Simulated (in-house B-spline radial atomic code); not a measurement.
Inner levels of copernicium as electrons are removed. A shift is the extra binding of the orbital against the neutral atom ([Rn] 5f14 6d10 7s2). The density at the nucleus is averaged over the nuclear charge. Computed with an all-electron radial atomic-structure program (B-spline basis): Dirac-Hartree-Fock, jj configuration that fills j = l - 1/2 first, finite nuclei.

For ions that NIST doesn't list, the configuration is carried over from the isoelectronic series.

A number in brackets counts the electrons of a j subshell.

| ion | configuration | shift of 2p3/2 (eV) | shift of 1s1/2 (eV) | shift of 3p1/2 (eV) | radius of 2p3/2 (bohr) | radius of 1s1/2 (bohr) | radius of 3p1/2 (bohr) | Σ<r²> (bohr²) | change of density at nucleus (bohr⁻³) |
| --- | --- | --- | --- | --- | --- | --- | --- | --- | --- |
| Cn87+ | [Ar] 3d3/2(4) 3d5/2(3) | 7228.87 | 7486.76 | 6791.32 | 0.044324 | 0.0098201 | 0.095937 | 0.21189 | -433092 |
| Cn88+ | [Ar] 3d3/2(4) 3d5/2(2) | 7500.08 | 7772.05 | 7020.18 | 0.044288 | 0.0098202 | 0.095649 | 0.19765 | -421533 |
| Cn89+ | [Ar] 3d3/2(4) 3d5/2(1) | ? | ? | ? | ? | ? | ? | ? | ? |
| Cn90+ | [Ar] 3d3/2(4) | 8048.67 | 8349.93 | 7482.27 | 0.044214 | 0.0098203 | 0.095073 | 0.16993 | -397977 |
| Cn91+ | [Ar] 3d3/2(3) | 8348.45 | 8664.16 | 7704.97 | 0.044177 | 0.0098203 | 0.094779 | 0.15757 | -383908 |
| Cn92+ | [Ar] 3d3/2(2) | ? | ? | ? | ? | ? | ? | ? | ? |
| Cn93+ | [Ar] 3d3/2(1) | 8955.2 | 9301.11 | 8154.81 | 0.044101 | 0.0098204 | 0.094192 | 0.13357 | -355214 |
| Cn94+ | [Ne] 3s2 3p6 | 9262.17 | 9623.85 | 8381.97 | 0.044062 | 0.0098204 | 0.0939 | 0.1219 | -340589 |

(1) Fill in the row of Cn89+.

(2) Fill in the row of Cn92+.

Answers

(1) shift of 2p3/2 (eV): 7773.35; shift of 1s1/2 (eV): 8059.77; shift of 3p1/2 (eV): 7250.5; radius of 2p3/2 (bohr): 0.044251; radius of 1s1/2 (bohr): 0.0098202; radius of 3p1/2 (bohr): 0.095361; Σ<r²> (bohr²): 0.18366; change of density at nucleus (bohr⁻³): -409830.

(2) shift of 2p3/2 (eV): 8650.62; shift of 1s1/2 (eV): 8981.22; shift of 3p1/2 (eV): 7929.15; radius of 2p3/2 (bohr): 0.044139; radius of 1s1/2 (bohr): 0.0098203; radius of 3p1/2 (bohr): 0.094485; Σ<r²> (bohr²): 0.14545; change of density at nucleus (bohr⁻³): -369652.

Cost: 9 timed runs behind this took 0.18 to 2.6 s of wall time each (median 0.27 s), on one thread (processor not recorded).
